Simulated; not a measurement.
All-electron atom: the vanadium ion V4+ in [Ar] 3d1 (the NIST ground configuration). Calculated with a radial shooting solver on a logarithmic mesh with Libxc functionals: non-relativistic Kohn-Sham, SOGGA, spin-unpolarised, spherical densities, point nucleus.

Normalised radial functions P(r) = r R(r), r in bohr:

r,2s,2p,3p
0.006377,0.3509,0.0140,0.0053
0.008042,0.4253,0.0219,0.0083
0.01022,0.5130,0.0345,0.0131
0.013,0.6093,0.0541,0.0205
0.01639,0.7060,0.0828,0.0313
0.02083,0.8009,0.1272,0.0481
0.02649,0.8761,0.1930,0.0729
0.0334,0.9101,0.2842,0.1072
0.04246,0.8782,0.4157,0.1564
0.05398,0.7468,0.5926,0.2220
0.06808,0.4981,0.8101,0.3012
0.08654,0.1018,1.0772,0.3952
0.11,-0.4176,1.3650,0.4891
0.1387,-0.9754,1.6229,0.5578
0.1764,-1.4986,1.8083,0.5721
0.2242,-1.8289,1.8451,0.4887
0.2828,-1.8627,1.6993,0.2861
0.3595,-1.5898,1.3725,-0.0487
0.457,-1.1144,0.9451,-0.4587
0.5809,-0.6236,0.5364,-0.8407
0.7326,-0.2760,0.2478,-1.0675
0.9314,-0.0863,0.0836,-1.0753
1.184,-0.0182,0.0196,-0.8697
1.493,-0.0025,0.0031,-0.5702
1.898,-0.0002,0.0003,-0.2864
2.413,0.0000,0.0000,-0.1064
3.043,0.0000,0.0000,-0.0284
3.869,0.0000,0.0000,-0.0045

2s: eigenvalue -651.33 eV, 1 radial node at r = 0.0911 bohr, <r> = 0.311 bohr, 90 % of the charge inside 0.483 bohr. 2p: eigenvalue -558.42 eV, 0 radial nodes, <r> = 0.275 bohr, 90 % of the charge inside 0.452 bohr. 3p: eigenvalue -96.032 eV, 1 radial node at r = 0.349 bohr, <r> = 0.971 bohr, 90 % of the charge inside 1.48 bohr.

Timing: the calculation behind this took 0.06 s of wall time on one thread (processor not recorded).
